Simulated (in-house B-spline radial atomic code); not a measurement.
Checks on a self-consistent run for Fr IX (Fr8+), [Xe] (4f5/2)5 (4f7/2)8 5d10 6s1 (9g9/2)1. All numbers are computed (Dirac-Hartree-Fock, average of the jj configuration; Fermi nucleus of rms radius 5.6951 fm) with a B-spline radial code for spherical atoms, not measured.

```csv
orbital,q,ε (Eh),<1/r>,<r²>,small-component weight
1s1/2,2,-3747.68260,111.259,0.000305665,0.11186
2s1/2,2,-695.74056,27.8207,0.00454246,0.026101
2p1/2,2,-668.72099,27.7301,0.00317371,0.026177
2p3/2,4,-561.68368,21.3524,0.00434324,0.022615
3s1/2,2,-178.50586,10.1858,0.0293113,0.0088979
3p1/2,2,-166.28898,10.0823,0.0265413,0.0088345
3p3/2,4,-141.75049,8.4112,0.0327183,0.0078062
3d3/2,4,-122.18173,8.29524,0.0247966,0.0076648
3d5/2,6,-117.17093,7.93636,0.0264819,0.007391
4s1/2,2,-48.58838,4.34896,0.137341,0.0031441
4p1/2,2,-43.11278,4.23796,0.138204,0.0030453
4p3/2,4,-36.81705,3.68633,0.165627,0.0026854
4d3/2,4,-27.94114,3.49485,0.167796,0.0024709
4d5/2,6,-26.85851,3.37474,0.176742,0.0023785
4f5/2,5,-15.32633,3.07745,0.176987,0.0020214
4f7/2,8,-15.07253,3.03256,0.181478,0.0019831
5s1/2,2,-13.77733,1.87231,0.62117,0.00092427
5p1/2,2,-11.65897,1.76638,0.682895,0.00084474
5p3/2,4,-10.24787,1.57449,0.81152,0.00073348
5d3/2,4,-7.00827,1.37051,1.03705,0.00057902
5d5/2,6,-6.80311,1.32657,1.09314,0.000551
6s1/2,1,-4.98602,0.868009,2.61401,0.00027733
9g9/2,1,-0.51682,0.123057,159.769,1.6732e-05
```

Electron-electron repulsion V_ee = 8394.0186 hartree.

(1) What total energy follows from the eigenvalues?

(2) Does the Dirac virial theorem hold?

(3) What diamagnetic shielding (Lamb formula) and susceptibility (Langevin formula) do the radii give?

## Answers

(1) The eigenvalues count the repulsion twice, so E = Σqε - V_ee = -15886.384 - 8394.019 = -24280.402 hartree; the run printed -24280.402.

(2) For a point nucleus E = -2c²Σq·w, with w the small-component weight. Here Σq·w = 0.64606 and c = 137.0360, so the ratio E/(-2c²Σq·w) is 1.000648; the finite nucleus accounts for the departure from 1.

(3) σ = (α²/3)Σq<1/r> = 707.812/(3·137.036²) = 12564 ppm, and χ = -0.79199×10⁻⁶·Σq<r²> = -146.3×10⁻⁶ cm³/mol with Σq<r²> = 184.76 bohr². Both are non-relativistic formulas without the paramagnetism of open shells; for so heavy an element the full relativistic shielding is larger by tens of per cent and can be twice as large.

Cost: the calculation behind this took 1.5 s on one thread (processor not recorded).
